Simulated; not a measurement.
Reactions of CH6BNSi, SMILES `B[SiH2]N=C`.

Gas-phase electronic energies from the program, PBE0-D4/def2-TZVP geometries. CCSD(T)/CBS is the MP2 limit (def2-TZVPP, def2-QZVPP) plus CCSD(T) − MP2 in def2-TZVPP, frozen cores. This one scheme is used for every species. For Sc outer-core shells are correlated without core-valence functions, which leaves a few kJ/mol of doubt a bond. Scalar relativity is left out up to krypton. Each species was taken in one conformer, which may not be the lowest. Close contacts that the SMILES don't draw, and that count in the energies: H···Al 2.01 Å in `[AlH2][S][AlH][SiH3]`.

(1) Order these by ΔE at CCSD(T)/CBS, lowest first. (Best estimate.)
A. `B[SiH2]N=C` + `N[SiH3]` → `B[SiH2]N[SiH3]` + `C=N`
B. `B[SiH2]N=C` + `C#N` → `B[SiH2]C#N` + `C=N`
C. `B[SiH2]N=C` + H₂S → `C=N[SiH2]S` + BH₃
D. `B[SiH2]N=C` + `CNC(C)O` → `BNC(C)O` + `C=N[SiH2]C`
E. `B[SiH2]N=C` + `N[SiH](Cl)CCl` → `C=N[SiH2]Cl` + `BC[SiH](N)Cl`
F. `B[SiH2]N=C` + `C[O][Sc]([OH])[Cl]` → `B[SiH](C)N=C` + `[OH][Sc]([OH])[Cl]`
G. `B[SiH2]N=C` + `[AlH2][S][AlH][SiH3]` → `C=N[SiH2][AlH][SiH3]` + `B[S][AlH2]`
H. `B[SiH2]N=C` + `[SiH3]NCS` → `C=N[SiH2]N[SiH3]` + `BCS`

Largest T1 diagnostic: 0.015, for `C[O][Sc]([OH])[Cl]`.

## Answers

(1) D (-2.68 eV), E (-2.37 eV), H (-1.72 eV), F (-0.97 eV), C (-0.84 eV), A (-0.22 eV), B (-0.11 eV), G (+0.27 eV).

Wall-clock times of runs on species here (3 to 14 atoms): PBE0-D4/def2-TZVPP single point (24 runs), 0.25 to 8.5 s each; PBE0-D4/def2-TZVP vibrational analysis (18 runs), 2.9 s to 4.4 min each. They ran on 2 to 4 threads of various AMD EPYC, Arm Neoverse and Intel Xeon processors (where recorded). Some hosts were shared, and the program was a development build.
